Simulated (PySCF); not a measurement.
Ge(H)(OH)(NH2)2 (GeH₆N₂O), SMILES [GeH]([NH2])([OH])[NH2]. Atoms are numbered in the order given.

```xyz
10

Ge     0.0445     0.1292    -0.2292
N     -0.7921    -1.4362    -0.6650
N      1.4769    -0.3688     0.7794
O     -0.8139     1.2210     0.9070
H      0.2583     0.8890    -1.5635
H     -1.5598    -1.3731    -1.3296
H     -1.0732    -2.0048     0.1316
H      2.1535    -0.9729     0.3202
H      1.9530     0.3895     1.2617
H     -1.4374     1.8041     0.4560
```
Charge 0, spin multiplicity 1.

Coordinates come from a B3LYP-D3(BJ)/def2-SVP optimisation. The structure was generated by enumeration, and PubChem lists no compound with its InChIKey, so it may never have been made. The values are those of a single conformer.

The numbers are results of PySCF with PBE/def2-TZVP, not measurements.

ESP charges are fitted to the potential on shells at 1.4 to 2.0 van der Waals radii. Atomic charges (e):

```
atom  Mulliken  Löwdin  ESP fit  meta-Löwdin    IAO
----  --------  ------  -------  -----------  -----
Ge1       0.52    0.21     0.75         0.96   1.10
N2       -0.58   -0.34    -0.89        -0.70  -0.81
N3       -0.58   -0.33    -0.75        -0.69  -0.81
O4       -0.52   -0.24    -0.63        -0.73  -0.76
H5       -0.05   -0.07    -0.13        -0.11  -0.14
H6        0.22    0.15     0.33         0.23   0.26
H7        0.23    0.15     0.35         0.23   0.27
H8        0.23    0.15     0.30         0.23   0.27
H9        0.23    0.15     0.31         0.24   0.27
H10       0.29    0.15     0.36         0.33   0.35
```
